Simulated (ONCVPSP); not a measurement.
**Cm: one change to an ONCV potential, before and after**

ONCVPSP 4.0.1 input, shortened (lines: element, Z, core and valence counts, functional; n l f; lmax; l rc ep ncon nbas qcut; lloc lpopt rc5 dvloc0; l nproj debl; icmod fcfact rcfact), PBE, scalar-relativistic:

```
  Cm 96.00   13    5        4      upf
    1    0    2.00
    2    0    2.00
    2    1    6.00
    3    0    2.00
    3    1    6.00
    3    2   10.00
    4    0    2.00
    4    1    6.00
    4    2   10.00
    4    3   14.00
    5    0    2.00
    5    1    6.00
    5    2   10.00
    5    3    7.00
    6    0    2.00
    6    1    6.00
    6    2    1.00
    7    0    0.50
    3
    0    2.05    0.00    4    8    4.80
    1    2.70    0.00    3    6    5.10
    2    3.10    0.00    3    7    4.90
    3    1.70    0.00    3    7   11.60
    4    5    1.15    3.00
    0    2    0.80
    1    2    3.20
    2    3    3.50
    3    2    0.80
    3    6.00    1.55
```

Change: all radii but the core radius scaled by about 0.77 (s 1.58, p 2.08, d 2.38, f 1.30 bohr); local potential polynomial inside 0.88 bohr (lpopt 5, dvloc0 3 Ha).

Cutoffs: the cutoffs (Ha) at which the residual kinetic energy of the hardest occupied pseudo-wave falls to 1 and 0.1 mHa per electron; they do not see the model core or the augmentation charge, which bear on the density cutoff. Errors are all-electron minus pseudo energies relative to the spin-unpolarised reference configuration.

Problem. What does the change do?

Solution. The potential gets harder (47 Ha and 53 Ha → 56 Ha and 71 Ha); the bound ghosts move from s to p, s; the lowest positive-energy flag moves from p at 28.6 eV to d at 112.8 eV; of the 4 tests that both files solve, the error grows in 0 and shrinks in 1 by more than 15 % and 0.3 meV (median size 4.4 → 4.6 meV). A smaller radius makes the pseudo-wave follow the all-electron one further in, where it bends more sharply, so more plane waves are needed.

| quantity | base | changed |
| --- | --- | --- |
| cutoff, loose | 47 Ha | 56 Ha |
| cutoff, tight | 53 Ha | 71 Ha |
| loose cutoff by channel | s 10 Ha, p 5.8 Ha, d 6.1 Ha, f 47 Ha | s 56 Ha, p 9.8 Ha, d 5.7 Ha, f 55 Ha |
| bound ghosts | s | s, p |
| GHOST(+) flags under 300 eV | p at 28.6 eV, d at 214.8 eV | d at 112.8 eV, s at 188.3 eV |
| error for 5f7 6s2 6p6 6d1 7s2, meV [ΔE -12.81 eV] | +4.4 | +4.6 |
| error for 5f7 6s2 6p6 6d1 7s1, meV [ΔE -5.67 eV] | +2.7 | +2.7 |
| error for 5f7 6s2 6p6 6d1 7s0, meV [ΔE 7.17 eV] | -4.5 | -4.5 |
| error for 5f6 6s2 6p6 6d2 7s2, meV [ΔE -6.51 eV] | +96 | +9.9 |
| rms error of d²Exc/dni dnj with the model core, mHa | 2.39 | 2.03 |

 A true bound ghost makes a file unfit for plane-wave use even where its test errors are small: the radial tests pick states by their node count and pass the ghost by.

Of two timed runs behind this, the shorter needed 6.3 s of wall time and the longer 7.2 s, on one thread (processor not recorded).
